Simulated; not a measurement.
`[SiH3][SiH2][S][InH2]` + silanol → `[SiH3]O[SiH2][SiH3]` + `[SH][InH2]` at 298.15 K and 1 bar (ligand exchange at the Si–S bond).

Isolated molecules relaxed with PBE0-D4/def2-TZVP; ΔE leaves out vibrations. CBS: MP2 limit from def2 TZ/QZ plus the TZ coupled-cluster correction, frozen cores. def2 core potentials past Kr. For In outer-core shells are correlated without core-valence functions, which leaves a few kJ/mol of doubt a bond. Each species was taken in one conformer, which may not be the lowest.

```json
{"species": "`[SiH3][SiH2][S][InH2]`", "CCSD(T)/CBS energy (Eh)": "-1169.98502", "H − E (kJ/mol)": "174.0", "S (J/(mol·K))": "408.6"}
{"species": "`O[SiH3]`", "CCSD(T)/CBS energy (Eh)": "-366.69042", "H − E (kJ/mol)": "113.5", "S (J/(mol·K))": "257.8"}
{"species": "`[SiH3]O[SiH2][SiH3]`", "CCSD(T)/CBS energy (Eh)": "-947.28799", "H − E (kJ/mol)": "213.1", "S (J/(mol·K))": "395.0"}
{"species": "`[SH][InH2]`", "CCSD(T)/CBS energy (Eh)": "-589.39884", "H − E (kJ/mol)": "69.4", "S (J/(mol·K))": "290.3"}
```

H − E and S are ideal-gas, rigid-rotor, harmonic terms from PBE0-D4/def2-TZVP, for one conformer and one mirror image of each species. 1 Eh = 2625.50 kJ/mol, R = 8.31446 J/(mol·K).

Q: By hand: ΔE, ΔH, ΔS and ΔG.

A: ΔE = (-947.28799) + (-589.39884) − (-1169.98502) − (-366.69042) = -0.01139 Eh = -29.9 kJ/mol. Δ(H − E) = 213.1 + 69.4 − 174.0 − 113.5 = -5.0, so ΔH = -34.9 kJ/mol. ΔS = 395.0 + 290.3 − 408.6 − 257.8 = 18.9 J/(mol·K). ΔG = -34.9 − 298.15 × (18.9)/1000 = -40.5 kJ/mol.

Q: By hand: the equilibrium constant, and the temperature at which ΔG would vanish if ΔH and ΔS stayed fixed.

A: log₁₀ K = −ΔG/(RT ln 10) = 7.1. ΔH and −TΔS have one sign here, so there is no such temperature.

ΔH outweighs TΔS. A doubt of 5 kJ/mol in ΔE shifts log₁₀ K by 0.9 here. Other conformers and mirror images would add mixing entropy, several J/(mol·K) or more a flexible species. Modes under 60 cm⁻¹, often nearly free rotors, make the harmonic entropy too high. These are equilibria of isolated gas molecules and say nothing of rates. Largest T1 diagnostic: 0.014 (customary marks: 0.02 for closed shells, 0.045 for open ones).

Wall-clock times of runs on species here (5 to 12 atoms): PBE0-D4/def2-TZVP relaxation (4 runs), 6 s to 3.1 min each; PBE0-D4/def2-TZVP vibrational analysis (4 runs), 22 s to 3.1 min each. They ran on 2 to 4 threads of Arm Neoverse V2 (where recorded). Some hosts were shared with other jobs. The program was a development build.
